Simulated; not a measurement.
Reaction (substitution at a C–Si bond): `BOC[SiH3]` + NH₃ → `BOCN` + SiH₄

Calculated with an electronic-structure code (gas phase, PBE0-D4/def2-TZVP geometries, no zero-point term in ΔE). CCSD(T)/CBS is the MP2 limit (def2-TZVPP, def2-QZVPP) plus CCSD(T) − MP2 in def2-TZVPP, frozen cores. This one scheme is used for every species. DFT in def2-TZVPP. B3LYP here is the variant with VWN-RPA as its local correlation; programs differ in this. HSE06 is defined as in plane-wave codes. Each species was taken in one conformer, which may not be the lowest.

```json
{"level": "LDA (SPW92)", "ΔE (kJ/mol)": "11.1", "difference from CCSD(T)/CBS": "-12.0"}
{"level": "PBE-D4", "ΔE (kJ/mol)": "18.8", "difference from CCSD(T)/CBS": "-4.3"}
{"level": "revPBE-D4", "ΔE (kJ/mol)": "18.8", "difference from CCSD(T)/CBS": "-4.3"}
{"level": "BLYP-D4", "ΔE (kJ/mol)": "19.3", "difference from CCSD(T)/CBS": "-3.8"}
{"level": "r2SCAN-D4", "ΔE (kJ/mol)": "18.5", "difference from CCSD(T)/CBS": "-4.6"}
{"level": "B97M-V", "ΔE (kJ/mol)": "19.0", "difference from CCSD(T)/CBS": "-4.1"}
{"level": "PBE0-D4", "ΔE (kJ/mol)": "18.4", "difference from CCSD(T)/CBS": "-4.7"}
{"level": "B3LYP-D4", "ΔE (kJ/mol)": "18.9", "difference from CCSD(T)/CBS": "-4.2"}
{"level": "r2SCANh-D4", "ΔE (kJ/mol)": "18.4", "difference from CCSD(T)/CBS": "-4.7"}
{"level": "HSE06-D4", "ΔE (kJ/mol)": "18.5", "difference from CCSD(T)/CBS": "-4.6"}
{"level": "BHLYP-D4", "ΔE (kJ/mol)": "17.6", "difference from CCSD(T)/CBS": "-5.5"}
{"level": "CAM-B3LYP-D4", "ΔE (kJ/mol)": "15.7", "difference from CCSD(T)/CBS": "-7.4"}
{"level": "ωB97X-V", "ΔE (kJ/mol)": "15.8", "difference from CCSD(T)/CBS": "-7.3"}
{"level": "B2PLYP", "ΔE (kJ/mol)": "17.1", "difference from CCSD(T)/CBS": "-6.0"}
{"level": "PBE-QIDH", "ΔE (kJ/mol)": "17.5", "difference from CCSD(T)/CBS": "-5.6"}
{"level": "PBE", "ΔE (kJ/mol)": "16.6", "difference from CCSD(T)/CBS": "-6.5"}
{"level": "revPBE", "ΔE (kJ/mol)": "17.8", "difference from CCSD(T)/CBS": "-5.3"}
{"level": "BLYP", "ΔE (kJ/mol)": "15.5", "difference from CCSD(T)/CBS": "-7.6"}
{"level": "r2SCAN", "ΔE (kJ/mol)": "17.9", "difference from CCSD(T)/CBS": "-5.2"}
{"level": "PBE0", "ΔE (kJ/mol)": "16.4", "difference from CCSD(T)/CBS": "-6.7"}
{"level": "B3LYP", "ΔE (kJ/mol)": "15.4", "difference from CCSD(T)/CBS": "-7.7"}
{"level": "r2SCANh", "ΔE (kJ/mol)": "17.8", "difference from CCSD(T)/CBS": "-5.3"}
{"level": "r2SCAN0", "ΔE (kJ/mol)": "17.3", "difference from CCSD(T)/CBS": "-5.8"}
{"level": "BHLYP", "ΔE (kJ/mol)": "13.7", "difference from CCSD(T)/CBS": "-9.4"}
{"level": "CAM-B3LYP", "ΔE (kJ/mol)": "13.5", "difference from CCSD(T)/CBS": "-9.6"}
{"level": "LC-ωPBE", "ΔE (kJ/mol)": "16.8", "difference from CCSD(T)/CBS": "-6.3"}
{"level": "RPA@PBE/def2-TZVPP", "ΔE (kJ/mol)": "15.7", "difference from CCSD(T)/CBS": "-7.4"}
{"level": "HF/def2-SVP", "ΔE (kJ/mol)": "-6.2", "difference from CCSD(T)/CBS": "-29.3"}
{"level": "MP2/def2-SVP", "ΔE (kJ/mol)": "0.2", "difference from CCSD(T)/CBS": "-22.9"}
{"level": "CCSD/def2-SVP", "ΔE (kJ/mol)": "-2.1", "difference from CCSD(T)/CBS": "-25.2"}
{"level": "CCSD(T)/def2-SVP", "ΔE (kJ/mol)": "-2.3", "difference from CCSD(T)/CBS": "-25.4"}
{"level": "HF/def2-TZVPP", "ΔE (kJ/mol)": "8.7", "difference from CCSD(T)/CBS": "-14.4"}
{"level": "MP2/def2-TZVPP", "ΔE (kJ/mol)": "20.7", "difference from CCSD(T)/CBS": "-2.4"}
{"level": "SCS-MP2/def2-TZVPP", "ΔE (kJ/mol)": "17.7", "difference from CCSD(T)/CBS": "-5.4"}
{"level": "CCSD/def2-TZVPP", "ΔE (kJ/mol)": "17.8", "difference from CCSD(T)/CBS": "-5.3"}
{"level": "CCSD(T)/def2-TZVPP", "ΔE (kJ/mol)": "18.3", "difference from CCSD(T)/CBS": "-4.8"}
{"level": "SCS-MP2/def2-QZVPP", "ΔE (kJ/mol)": "20.8", "difference from CCSD(T)/CBS": "-2.3"}
{"level": "HF/CBS(def2)", "ΔE (kJ/mol)": "9.7", "difference from CCSD(T)/CBS": "-13.4"}
{"level": "MP2/CBS(def2)", "ΔE (kJ/mol)": "25.6", "difference from CCSD(T)/CBS": "2.5"}
{"level": "CCSD/CBS(def2)", "ΔE (kJ/mol)": "22.6", "difference from CCSD(T)/CBS": "-0.5"}
{"level": "CCSD(T)/CBS", "ΔE (kJ/mol)": "23.1", "difference from CCSD(T)/CBS": "0"}
```

Largest T1 diagnostic among the species: 0.014.

The D4 term adds +3.5 kJ/mol with B3LYP and +2.0 kJ/mol with PBE0; it sums over pairs of atoms, weighted by their polarisabilities, and B3LYP, whose exchange is more repulsive, gets the larger term. Leaving LDA and LC-ωPBE aside and taking each functional with its dispersion term where it has one, the values, not all of them listed here, spread over 3.8 kJ/mol, from CAM-B3LYP-D4 to ωB97M-V. LDA lies −5.6 kJ/mol from PBE without D4. In def2-TZVPP, CCSD(T) changes the Hartree–Fock value by +9.6 kJ/mol (the triples alone add +0.5 kJ/mol) and MP2 changes it by +12.1 kJ/mol.

CCSD(T)/CBS has its own doubt, a few kJ/mol and more with outer-core shells, so smaller differences from it don't rank the levels.

Wall times of runs on species here (4 to 11 atoms): BLYP-D4/def2-TZVPP single point (4 runs), 0.46 to 2.8 s each; CAM-B3LYP-D4/def2-TZVPP single point (4 runs), 0.56 to 4 s each; B3LYP-D4/def2-TZVPP single point (4 runs), 0.65 to 6 s each; wB97X-V/def2-TZVPP single point (4 runs), 1.9 to 10 s each; CCSD(T)/def2-QZVPP single point (2 runs), 10 to 12 s each; PBE0-D4/def2-TZVP vibrational analysis (4 runs), 7.5 s to 2.8 min each. They ran on 2 threads of AMD EPYC 7R13 or Arm Neoverse V1 (where recorded). Some hosts were shared with other jobs. The program was a development build.
